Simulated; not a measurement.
## An elementary step

Start structure (GaSiNH6, closed shell), relaxed at PBE0-D4/def2-TZVP:

```
9
angstrom
Ga -0.7105 -0.1311 -0.6287
Si 1.0540 1.2860 0.1782
N -0.9502 -1.7166 0.2248
H -0.3938 -2.0263 1.0035
H -1.6932 0.1474 -1.8171
H 2.0580 1.5506 -0.8908
H 0.5201 2.6051 0.6203
H 1.7705 0.6755 1.3332
H -1.6548 -2.3907 -0.0234
```

The step: GaSiNH₆ ([NH2][GaH][SiH3]) → GaSiNH₆ ([SiH3][NH][GaH2]); bonds formed: Ga1–H4, Si2–N3; bonds broken: Ga1–Si2, N3–H4. Basis: def2-TZVPP and def2-QZVPP; cores frozen in the correlated methods. Filled d shells of the heavier atoms are correlated. The def2 sets are not built for correlating such inner shells, so the correlated values are less sure here. Extrapolation: Hartree–Fock as exp(−7.88 √X), correlation as X^−2.97. Energies below are by CCSD(T) at an estimated basis limit (MP2 extrapolated from triple and quadruple zeta, plus CCSD(T) − MP2 in triple zeta).

What are the electronic barrier and the energy of the step, from the start structure to the end structure? (An estimate is asked for; the value comes from the calculation.)

The calculation gives: Barrier 343.6 kJ/mol; step energy -32.7 kJ/mol (downhill); reverse barrier, their difference, 376.3 kJ/mol. Barrier and step energy count from the start structure, the reverse barrier from the end structure.

The saddle point: One imaginary mode of 1392i cm⁻¹.
```tsv
pair	start (Å)	saddle (Å)	end (Å)
Ga1–H4	2.52	1.96	1.56
Si2–N3	3.61	3.15	1.72
Ga1–Si2	2.40	2.82	3.20
N3–H4	1.01	1.47	2.89
```

Zero-point energy (harmonic, PBE0-D4): ZPE is 149.1 kJ/mol at the start and 127.7 kJ/mol at the saddle, so the barrier goes from 343.6 to 322.2 kJ/mol.

No T1 diagnostic of these runs exceeds 0.022.

Labels in which every atom is bracketed show which atoms are joined, not bond orders.

For scale, one of the runs: CCSD(T)/def2-TZVPP, 205 basis functions, launched by `dft run in.yaml --threads 4 --pin off --events-out ev --progress --plain --max-ram 9574MiB`. The run took 78 s on 4 CPU threads of an Intel Xeon (shared host), with 2.5 GiB of host memory at its peak.
